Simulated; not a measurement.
`C[S][GeH2][SiH3]` + `C#CO` → `C#C[O][GeH2][SiH3]` + CH₃SH  (ligand exchange at a Ge–S bond)

Gas-phase electronic energies from the program, PBE0-D4/def2-TZVP geometries. CBS: MP2 limit from def2 TZ/QZ plus the TZ coupled-cluster correction, frozen cores. This one scheme is used for every species. Functionals use def2-TZVPP. For Ge outer-core shells are correlated without core-valence functions, which leaves a few kJ/mol of doubt a bond. Scalar relativity is left out up to krypton. One conformer a species, not always the lowest.

```
             level  ΔE (kJ/mol)
           ωB97M-V          5.2
   CCSD/def2-TZVPP          3.4
    MP2/def2-QZVPP          7.2
SCS-MP2/def2-QZVPP          2.1
```

Question: What does CCSD(T)/CBS give? (Best estimate.)

Answer: the program gave: +8.2 kJ/mol. The listed levels differ from it by -3.0, -4.8, -1.0, -6.1 kJ/mol.

Largest T1 diagnostic among the species: 0.013.

In def2-TZVPP, CCSD(T) changes the Hartree–Fock value by +7.7 kJ/mol (the triples alone add +0.7 kJ/mol) and MP2 changes it by +9.0 kJ/mol.

CCSD(T)/CBS has its own doubt, a few kJ/mol and more with outer-core shells, so smaller differences from it don't rank the levels.

Wall times of runs on species here (5 to 12 atoms): B97M-V/def2-TZVPP single point (3 runs), 0.9 to 12 s each; CCSD(T)/def2-TZVPP single point (4 runs), 1.4 s to 5.3 min each. They ran on 4 threads of various Arm Neoverse and Intel Xeon processors (where recorded). Some hosts were shared, so the times are rough. The program was a development build.
